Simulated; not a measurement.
**Ligand exchange: SiH2(CH3)2 + CHBr2I → SiH(CH3)2I + CH2Br2**

Species: SiH2(CH3)2 (dimethylsilane), singlet; CHBr2I (dibromoiodomethane) `BrC(Br)I`, singlet; SiH(CH3)2I, singlet; CH2Br2 (dibromomethane) `BrCBr`, singlet. The partners trade H for I: Si–H and C–I bonds give way to Si–I and C–H.

Shapes, held fixed at every level: PBE0-D4/def2-TZVP. Programs: an electronic-structure code. The zero-point and thermal change to 298 K, harmonic and unscaled (PBE0-D4/def2-TZVP), is +9.6 kJ/mol.

```
               level                    kind  ΔH(298 K) (kJ/mol)  less CCSD(T)/def2-TZVPP core time (sum over the molecules)
         HF/def2-SVP            Hartree–Fock              -185.7                    -29.6                                  –
    SPW92/def2-TZVPP                     LDA              -153.2                     +2.9                               14 s
   PBE-D4/def2-TZVPP                     GGA              -152.7                     +3.4                               27 s
r2SCAN-D4/def2-TZVPP                meta-GGA              -163.0                     -6.9                               50 s
  PBE0-D4/def2-TZVPP           global hybrid              -164.6                     -8.5                               33 s
  wB97X-V/def2-TZVPP  range-separated hybrid              -162.2                     -6.1                               81 s
  CCSD(T)/def2-TZVPP   coupled cluster or CI              -156.1                      0.0                             14 min
```

The highest level, CCSD(T)/def2-TZVPP, gives ΔH(298 K) = -156.1 kJ/mol; the levels span -185.7 to -152.7. The column of differences is taken from that level and isn't an error. No measured value is set beside it here. For atoms past krypton def2 sets carry core potentials with scalar relativity. Relativity is left out for Br. Outer-core shells of Br, I are correlated, in sets that cover them unevenly. Core time is wall time times threads, on shared x86 and Arm servers, and rough.

Time and hardware: 32 timed runs behind this (inputs of 5 to 11 atoms) needed 0.65 s to 3.8 min of wall time each (median 3.6 s), on 2 to 4 threads of Arm Neoverse V1 or Arm Neoverse V2 (where recorded). Among them: PBE-D4/def2-TZVPP single point (4 runs), 1.2 to 2.8 s each; CCSD(T)/def2-SVP single point (4 runs), 1.6 to 7 s each; wB97X-V/def2-TZVPP single point (4 runs), 4.1 to 9 s each; PBE0-D4/def2-TZVP vibrational analysis (4 runs), 26 s to 2.9 min each. Each time covers all that its run computed. Some hosts were shared, and the program was a development build.
